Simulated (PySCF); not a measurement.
Ge(Et)(OH)3 (C2H8GeO3), SMILES [Ge]([OH])([CH2]C)([OH])[OH]. Atoms are numbered in the order given.

```xyz
14

C     -2.5128     0.3683     0.3967
C     -1.2812    -0.2623     1.0539
Ge     0.3158    -0.0496    -0.0425
O      0.7619     1.6472    -0.3374
O      1.6452    -0.9262     0.7607
O      0.1214    -0.6334    -1.7117
H     -2.3675     1.4477     0.2317
H     -2.7103    -0.0839    -0.5877
H     -3.4134     0.2396     1.0180
H     -1.0720     0.1834     2.0406
H     -1.4195    -1.3425     1.2255
H      0.7565     2.1702     0.4747
H      2.4931    -0.7683     0.3224
H      0.1647    -1.5972    -1.7612
```

The structure is a stationary point at B3LYP-D3(BJ)/def2-SVP. One conformer was computed; it need not be the lowest.

Level of theory: M06-2X/def2-TZVP run with PySCF.

ESP charges are fitted to the potential on shells at 1.4 to 2.0 van der Waals radii. Atomic charges (e):

```csv
atom,Mulliken,ESP fit,IAO,Löwdin,meta-Löwdin
C1,?,-0.38,-0.40,-0.34,-0.32
C2,?,-0.12,-0.56,-0.44,-0.45
Ge3,?,0.99,1.56,0.35,1.47
O4,-0.60,-0.68,-0.80,-0.24,-0.76
O5,-0.62,-0.81,-0.81,-0.26,-0.78
O6,-0.60,-0.68,-0.80,-0.24,-0.77
H7,0.15,0.11,0.14,0.12,0.11
H8,0.16,0.11,0.15,0.13,0.12
H9,0.15,0.11,0.14,0.12,0.11
H10,0.16,0.06,0.15,0.14,0.12
H11,0.16,0.08,0.15,0.15,0.13
H12,0.32,0.38,0.36,0.17,0.34
H13,0.33,0.45,0.36,0.17,0.34
H14,0.33,0.39,0.36,0.17,0.34
```

Task: What belongs in the gaps? (An estimate is asked for; the answer gives what the named calculation found.)

Result: 
- C1, Mulliken: -0.41
- C2, Mulliken: -0.42
- Ge3, Mulliken: 0.89
